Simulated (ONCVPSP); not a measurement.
**palladium: ONCV pseudisation with PBEsol, fully relativistic reference atom.**

Input for ONCVPSP 4.0.1:

```
# ATOM AND REFERENCE CONFIGURATION
# atsym  z   nc   nv     iexc    psfile
  Pd 46.00    8    1  -116133      upf
#
#   n    l    f
    1    0    2.00
    2    0    2.00
    2    1    6.00
    3    0    2.00
    3    1    6.00
    3    2   10.00
    4    0    2.00
    4    1    6.00
    4    2    7.00
#
# PSEUDOPOTENTIAL AND OPTIMIZATION
# lmax
    2
#
#   l,   rc,      ep,       ncon, nbas, qcut
    0    1.35    0.20    4    7    4.60
    1    1.35    0.42    4    7    6.20
    2    1.30    0.00    4    7    8.10
#
# LOCAL POTENTIAL
# lloc, lpopt,  rc(5),   dvloc0
    4    5    1.05    6.00
#
# VANDERBILT-KLEINMAN-BYLANDER PROJECTORs
# l, nproj, debl
    0    1    2.40
    1    1    2.40
    2    2    2.50
#
# MODEL CORE CHARGE
# icmod, fcfact, rcfact
    3    4.00    1.45
#
# LOG DERIVATIVE ANALYSIS
# epsh1, epsh2, depsh
   -3.00    5.00    0.02
#
# OUTPUT GRID
# rlmax, drl
    6.00    0.01
#
# TEST CONFIGURATIONS
# ncnf
    4
# nvcnf
#   n    l    f
    1
    4    2   10.00
#
    1
    4    2    9.00
#
    1
    4    2    8.00
#
    1
    4    2    6.00
#
```

Command:

```bash
oncvpspr.x < Pd.dat > Pd.out
```

The program printed (shortened: citation, most of the input echo, consistency checks and plot data are left out):

```
ONCVPSP  (Optimized Norm-Conservinng Vanderbilt PSeudopotential)
relativistic version 4.0.1

#   n    l    f        energy (Ha)
    1    0    2.00    -8.8861766D+02
    2    0    2.00    -1.3103133D+02
    2    1    6.00    -1.1581595D+02    -1.2166847D+02
    3    0    2.00    -2.4868639D+01
    3    1    6.00    -2.0153634D+01    -2.1174166D+01
    3    2   10.00    -1.3404231D+01    -1.3607847D+01
    4    0    2.00    -4.6269021D+00
    4    1    6.00    -3.3034425D+00    -3.4728314D+00
    4    2    7.00    -1.5207800D+00    -1.5420135D+00

Reference configufation results
  iterations    23
  all-electron total energy (Ha)   -5.04211796D+03

Begin loop to  construct optimized pseudo wave functions
and semi-local pseudopoentials for all angular momenta

   Wellstate for l =  0  n =  7 kap= -1
     eigenvalue =   0.2000
     asymptotic potential =   0.7000
     half-point radius =  5.3338

Calculating optimized projector #   1

 for l=   0

    Fraction of norm inside rc  0.020029
    Optimizing pswf for qcut=   4.59 a_B^-1,  ecut=  10.52 Ha

optimize: ERROR ps0norm > uunorm, code will stop
```

The run stopped because the continuity conditions at rc already need more norm inside rc than the all-electron wave has, so norm conservation cannot be met.

The run took about 0.25 s on one core of a shared server CPU.
